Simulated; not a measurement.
Calculated with an electronic-structure code (gas phase, PBE0-D4/def2-TZVP geometries, no zero-point term in ΔE). CBS: MP2 limit from def2 TZ/QZ plus the TZ coupled-cluster correction, frozen cores. This one scheme is used for every species. DFT in def2-TZVPP. def2 core potentials past Kr. For Sn outer-core shells are correlated without core-valence functions, which leaves a few kJ/mol of doubt a bond. Each species was taken in one conformer, which may not be the lowest.

Reaction (ligand exchange at the Sn–N bond): `C=[N][SnH3]` + `O=CO` → `O=C[O][SnH3]` + `C=N`

`C=[N][SnH3]`:

```xyz
8

C     1.416   -0.793    0.074
N     0.943    0.343    0.332
Sn   -1.051    0.701   -0.019
H     2.481   -0.991    0.259
H     0.852   -1.649   -0.336
H    -1.750    1.137    1.472
H    -1.752   -0.732   -0.649
H    -1.140    1.985   -1.134
```

`O=CO`:

Z-matrix (Å, degrees):
```
C
O 1 1.194
O 1 1.335 2 125.1
H 1 1.099 2 125.1 3 -180.0
H 3 0.969 1 107.3 2 0.0
```

`O=C[O][SnH3]`:

```xyz
8

O     1.581    0.714    0.074
C     1.405   -0.299   -0.570
O     0.254   -0.896   -0.677
Sn   -1.100    0.194    0.419
H     2.214   -0.800   -1.123
H    -1.253    1.733   -0.274
H    -0.647    0.148    2.051
H    -2.453   -0.793    0.099
```

`C=N`:

Cartesian coordinates in Å:
```
C 0.375 0.107 0.019
N -0.702 -0.294 0.537
H 0.516 0.321 -1.047
H 1.244 0.259 0.662
H -1.432 -0.394 -0.170
```

| level | ΔE (kJ/mol) |
| --- | --- |
| PBE-QIDH | -53.3 |
| r2SCANh | -56.0 |

What does CCSD(T)/CBS give? (Best estimate.)

Computed: -58.0 kJ/mol. The listed levels differ from it by 4.7, 2.0 kJ/mol.

Largest T1 diagnostic among the species: 0.017.

From BLYP to BHLYP (50 % exact exchange), in def2-TZVPP and without D4, ΔE moves by −3.4 kJ/mol. Leaving LDA and LC-ωPBE aside and taking each functional with its dispersion term where it has one, the values, not all of them listed here, spread over 8.8 kJ/mol, from B97M-V to revPBE-D4.

CCSD(T)/CBS has its own doubt, a few kJ/mol and more with outer-core shells, so smaller differences from it don't rank the levels.

Wall times of runs on species here (5 to 8 atoms): revPBE-D4/def2-TZVPP single point (4 runs), 1.1 to 2.7 s each; PBE-D4/def2-TZVPP single point (4 runs), 1.2 to 3.9 s each; LC-wPBE/def2-TZVPP single point (3 runs), 1.6 to 3.5 s each; B97M-V/def2-TZVPP single point (4 runs), 3.2 to 15 s each; CCSD(T)/def2-TZVPP single point (4 runs), 2.5 s to 2.8 min each; PBE0-D4/def2-TZVP vibrational analysis (4 runs), 11 s to 2.4 min each. They ran on 2 threads of AMD EPYC or Arm Neoverse V1 (where recorded). Some hosts were shared with other jobs. The program was a development build.
